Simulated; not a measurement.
Start from `B/C(Br)=C\F` and change one atom or group to get `C/C(Br)=C\F`.

PBE0-D4/def2-TZVP geometries, multiplicity 1.

Scalar relativity is left out up to krypton. Spin–orbit coupling is left out; it splits and shifts lone-pair levels of the heavy atoms by tenths of an eV.

| property | `B/C(Br)=C\F` |
| --- | --- |
| LUMO energy (PBE0/def2-TZVPP) / eV | -2.56 |
| zero-point energy (PBE0-D4/def2-TZVP) / kJ/mol | 121.4 |
| LUMO energy (B3LYP/def2-TZVPP) / eV | -2.77 |
| HOMO–LUMO gap (ωB97M-V/def2-TZVPP) / eV | 9.19 |
| LUMO energy (PBE/def2-TZVPP) / eV | -3.50 |
| HOMO–LUMO gap (B3LYP/def2-TZVPP) / eV | 4.58 |

Problem. Give the same properties after the change, and the shifts. (An estimate is asked.)

Solution. Computed: 
```json
{"property": "LUMO energy (PBE0/def2-TZVPP) / eV", "`C/C(Br)=C\\F`": "0.01", "shift": "2.57"}
{"property": "zero-point energy (PBE0-D4/def2-TZVP) / kJ/mol", "`C/C(Br)=C\\F`": "165.9", "shift": "44.5"}
{"property": "LUMO energy (B3LYP/def2-TZVPP) / eV", "`C/C(Br)=C\\F`": "-0.27", "shift": "2.50"}
{"property": "HOMO–LUMO gap (ωB97M-V/def2-TZVPP) / eV", "`C/C(Br)=C\\F`": "11.40", "shift": "2.21"}
{"property": "LUMO energy (PBE/def2-TZVPP) / eV", "`C/C(Br)=C\\F`": "-1.04", "shift": "2.46"}
{"property": "HOMO–LUMO gap (B3LYP/def2-TZVPP) / eV", "`C/C(Br)=C\\F`": "6.61", "shift": "2.03"}
```

With PBE0 the HOMO rises by 0.48 eV and the LUMO rises by 2.57 eV, so the gap widens by about 2.09 eV. PBE moves the HOMO by 0.55 eV and ωB97M-V by 0.44 eV. The zero-point energy changes by 44.5 kJ/mol with +3 modes.

Positive LUMOs are unbound, so they and the gaps depend on the basis.

B3LYP here is the variant with VWN-RPA as its local correlation; programs differ in this.

Wall-clock times of runs on species here (8 to 9 atoms): PBE0-D4/def2-TZVPP single point (2 runs), 2.3 to 2.9 s each; B97M-V/def2-TZVPP single point (2 runs), 7.5 to 10 s each; wB97M-V/def2-TZVPP single point (2 runs), 8.5 to 11 s each; PBE0-D4/def2-TZVP relaxation (2 runs), 21 to 24 s each; PBE0-D4/def2-TZVP vibrational analysis (2 runs), 97 s to 2.5 min each. They ran on 4 threads of Arm Neoverse V1 or Arm Neoverse V2 (where recorded). Some hosts were shared, and the program was a development build.
